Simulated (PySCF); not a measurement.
Isomers of C5H13NOSi, mass 131.077 u with the commonest isotopes. Method used: PBE0/pcSseg-1 in PySCF (dipole) on a GFN2-xTB geometry, gas phase. One conformer each, none proved a minimum here; rigid rotors.

Task: Order these by rotational constant C, smallest first.
A. `[CH3:1][CH2:2][NH:3][SiH2:4][C@H:5]([CH3:6])[CH:7]=[O:8]` with C1–C2–N3–Si4 146°, C2–N3–Si4–C5 -170°, N3–Si4–C5–C6 60°, Si4–C5–C7–O8 -80°
B. `[CH3:1][CH2:2][O:3][SiH2:4][NH:5][CH:6]1[CH2:7][CH2:8]1` with C1–C2–O3–Si4 54°, C2–O3–Si4–N5 173°, O3–Si4–N5–C6 -55°, Si4–N5–C6–C7 -176°
C. `[H]/[N:8]=[CH:7]\[C:4]([SiH2:3][O:2][CH3:1])([CH3:5])[CH3:6]` with C1–O2–Si3–C4 178°, O2–Si3–C4–C5 58°, Si3–C4–C7–N8 101°

Result: B (674.3 MHz), A (789.9 MHz), C (1002 MHz).

Task: Order these by rotational constant B, smallest first.
A. `[CH3:1][CH2:2][NH:3][SiH2:4][C@H:5]([CH3:6])[CH:7]=[O:8]` with C1–C2–N3–Si4 146°, C2–N3–Si4–C5 -170°, N3–Si4–C5–C6 60°, Si4–C5–C7–O8 -80°
B. `[H]/[N:8]=[CH:7]\[C:4]([SiH2:3][O:2][CH3:1])([CH3:5])[CH3:6]` with C1–O2–Si3–C4 178°, O2–Si3–C4–C5 58°, Si3–C4–C7–N8 101°
C. `[CH3:1][CH2:2][O:3][SiH2:4][NH:5][CH:6]1[CH2:7][CH2:8]1` with C1–C2–O3–Si4 54°, C2–O3–Si4–N5 173°, O3–Si4–N5–C6 -55°, Si4–N5–C6–C7 -176°

Result: C (711.3 MHz), A (838.9 MHz), B (1201 MHz).

Task: Order these by radius of gyration √(Σ m r²/M), largest first.
A. `[CH3:1][CH2:2][NH:3][SiH2:4][C@H:5]([CH3:6])[CH:7]=[O:8]` with C1–C2–N3–Si4 146°, C2–N3–Si4–C5 -170°, N3–Si4–C5–C6 60°, Si4–C5–C7–O8 -80°
B. `[H]/[N:8]=[CH:7]\[C:4]([SiH2:3][O:2][CH3:1])([CH3:5])[CH3:6]` with C1–O2–Si3–C4 178°, O2–Si3–C4–C5 58°, Si3–C4–C7–N8 101°
C. `[CH3:1][CH2:2][O:3][SiH2:4][NH:5][CH:6]1[CH2:7][CH2:8]1` with C1–C2–O3–Si4 54°, C2–O3–Si4–N5 173°, O3–Si4–N5–C6 -55°, Si4–N5–C6–C7 -176°

Result: C (2.441 Å), A (2.339 Å), B (2.086 Å).

| SMILES | point group | Ia (u·Å²) | Ib (u·Å²) | Ic (u·Å²) | κ | μa (D) | μb (D) | μc (D) |
| --- | --- | --- | --- | --- | --- | --- | --- | --- |
| CCN[SiH2][C@H](C)C=O | C1 | 191.40 | 602.46 | 639.76 | -0.95 | 2.49 | 1.89 | 0.34 |
| CCO[SiH2]NC1CC1 | C1 | 101.69 | 710.49 | 749.48 | -0.98 | 0.49 | 0.14 | 0.64 |
| [H]/N=C\C(C)(C)[SiH2]OC | C1 | 215.69 | 420.84 | 504.21 | -0.70 | 1.51 | 2.41 | 0.89 |

Timing: 3 timed runs behind this (PBE0/pcSseg-1 NMR shielding; inputs of 21 atoms) took 58 to 85 s of wall time each, on one thread of Arm Neoverse N1 or Arm Neoverse V1. The hosts were shared with other jobs, which can slow a run.
